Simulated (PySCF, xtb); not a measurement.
C3H7ClSi, SMILES Cl/C=C/[SiH2]C.

xtb with GFN2-xTB at its own geometry gives an orbital gap of 4.28 eV and a dipole moment of 1.97 D.

Geometry optimised at r2SCAN-D4/def2-SVP. The structure was generated by enumeration; whether it is a known compound was not checked. The values are those of a single conformer.

Q: What does PySCF with PBE/def2-TZVP give? (An estimate is asked for; the answer gives what the named calculation found.)

A: gap 4.70 eV (levels -6.37 and -1.67 eV), dipole 1.40 D.
